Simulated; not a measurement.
Reaction (redistribution): `C[BH][GeH3]` + `C[O][Zn][OH]` → `C[BH][Zn][OH]` + `C[O][GeH3]`

Isolated molecules relaxed with PBE0-D4/def2-TZVP; ΔE leaves out vibrations. CCSD(T)/CBS is the MP2 limit (def2-TZVPP, def2-QZVPP) plus CCSD(T) − MP2 in def2-TZVPP, frozen cores. DFT in def2-TZVPP. B3LYP here is the variant with VWN-RPA as its local correlation; programs differ in this. For Ge outer-core shells are correlated without core-valence functions, which leaves a few kJ/mol of doubt a bond. Scalar relativity is left out up to krypton. Each species was taken in one conformer, which may not be the lowest.

Task: Is it downhill or uphill in electronic energy at CCSD(T)/CBS, and by how much? (Estimate.)

Result: the program gave: Uphill: ΔE = +9.3 kJ/mol.

Task: What do these levels give: PBE0-D4, B3LYP-D4, PBE0, B3LYP, CCSD/def2-TZVPP, CCSD/CBS(def2)? (An estimate is asked.)

Result: Computed: PBE0-D4 3.3, B3LYP-D4 -0.6, PBE0 3.3, B3LYP -0.4, CCSD/def2-TZVPP 6.8, CCSD/CBS(def2) 10.5 kJ/mol.

Largest T1 diagnostic among the species: 0.017.

Leaving LDA and LC-ωPBE aside and taking each functional with its dispersion term where it has one, the values, not all of them listed here, spread over 8.6 kJ/mol, from ωB97M-V to PBE-QIDH. At CCSD(T), def2-SVP lies −4.4 kJ/mol from the extrapolated value and def2-TZVPP −3.7 kJ/mol.

Wall-clock times of runs on species here (8 to 10 atoms): LC-wPBE/def2-TZVPP single point (2 runs), 1.5 to 1.9 s each on 4 threads; PBE0-D4/def2-TZVP vibrational analysis (4 runs), 64 s to 2.3 min each on 2 to 4 threads. They ran on Arm Neoverse V1 or Intel Xeon Platinum 8488C (where recorded). Some hosts were shared, and the program was a development build.
